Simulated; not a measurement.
`N[Si]1(O)C[SiH2]1` → C• + 7 H• + N• + O• + 2 Si•  (atomization)

Program: an electronic-structure code. Geometries: PBE0-D4/def2-TZVP. ΔE: electronic, gas phase. CBS: MP2 limit from def2 TZ/QZ plus the TZ coupled-cluster correction, frozen cores. This one scheme is used for every species, atoms too. Functionals use def2-TZVPP. B3LYP here is the variant with VWN-RPA as its local correlation; programs differ in this. Open shells (•) are unrestricted, without spin–orbit coupling. Spin–orbit coupling would lower the free atoms: a little for C, O, Si. Each species was taken in one conformer, which may not be the lowest.

```tsv
level	ΔE (kJ/mol)	difference from CCSD(T)/CBS
PBE-D4	4320.5	50.6
PBE0-D4	4247.8	-22.1
B3LYP-D4	4255.6	-14.3
ωB97X-V	4286.8	16.9
ωB97M-V	4278.4	8.5
B2PLYP	4204.6	-65.3
PBE	4293.0	23.1
PBE0	4224.4	-45.5
HF/def2-TZVPP	3009.0	-1260.9
MP2/def2-TZVPP	4193.3	-76.6
SCS-MP2/def2-TZVPP	4189.3	-80.6
CCSD(T)/def2-TZVPP	4135.4	-134.5
HF/def2-QZVPP	3018.8	-1251.1
MP2/def2-QZVPP	4273.9	4.0
HF/CBS(def2)	3020.3	-1249.6
MP2/CBS(def2)	4327.8	57.9
CCSD(T)/CBS	4269.9	0
```

Largest T1 diagnostic among the species: 0.012.

The D4 term adds +44.5 kJ/mol with B3LYP and +23.4 kJ/mol with PBE0; it sums over pairs of atoms, weighted by their polarisabilities, and B3LYP, whose exchange is more repulsive, gets the larger term. In def2-TZVPP, CCSD(T) changes the Hartree–Fock value by +1126.4 kJ/mol (the triples alone add +65.1 kJ/mol) and MP2 changes it by +1184.2 kJ/mol; breaking electron pairs costs correlation energy, which Hartree–Fock lacks. From PBE to PBE0 (25 % exact exchange), in def2-TZVPP and without D4, ΔE moves by −68.6 kJ/mol: exact exchange takes away binding that semilocal exchange gives to molecules.

For atomizations the MP2-based limit and the directly extrapolated one differ by several kJ/mol either way, and by 10 to 25 for some Ge, Se and Sn compounds, so smaller differences from it don't rank the levels.

Wall-clock times of runs on species here (12 atoms): PBE-D4/def2-TZVPP single point, 2.9 s; PBE0-D4/def2-TZVPP single point, 3.6 s; wB97X-V/def2-TZVPP single point, 9 s; wB97M-V/def2-TZVPP single point, 12 s; PBE0-D4/def2-TZVP relaxation, 87 s; CCSD(T)/def2-TZVPP single point, 2 min. They ran on 4 threads of Intel Xeon Platinum 8259CL. The hosts were shared, and the program was a development build.
